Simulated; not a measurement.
Correlation energies from several functionals, in hartree. Species: H 1s1; Ti4+ [Ar]; P3+ [Ne] 3s2; Cm3+ [Rn] 5f7. Method: non-relativistic Kohn-Sham, PBE, spin-polarised, spherical densities, point nucleus; computed with a radial shooting solver on a logarithmic mesh with Libxc functionals. Every spin shell is full or empty, so the densities are truly spherical. Functionals are evaluated on that one density, not self-consistently.

PW92: H -0.021956; Ti4+ -1.5857; P3+ -1.0004; Cm3+ -10.023
PZ: H -0.022096; Ti4+ -1.5827; P3+ -0.99837; Cm3+ -10.026
Wigner: H 0; Ti4+ -0.95744; P3+ -0.62903; Cm3+ -4.9818
PBE: H -0.0057073; Ti4+ -0.76557; P3+ -0.44134; Cm3+ -5.9755
P86: H -0.0023858; Ti4+ -0.87775; P3+ -0.50753; Cm3+ -6.6953
PW91: H -0.0063223; Ti4+ -0.84359; P3+ -0.49138; Cm3+ -6.4023
AM05: H -0.019181; Ti4+ -1.4454; P3+ -0.90128; Cm3+ -9.4838
TPSS: H 0; Ti4+ -0.77004; P3+ -0.44609; Cm3+ -5.9726
revTPSS: H 0; Ti4+ -0.78479; P3+ -0.45788; Cm3+ -6.0155

Timing: 4 timed runs behind this needed 0.05 to 0.3 s of wall time each, on one thread (processor not recorded).
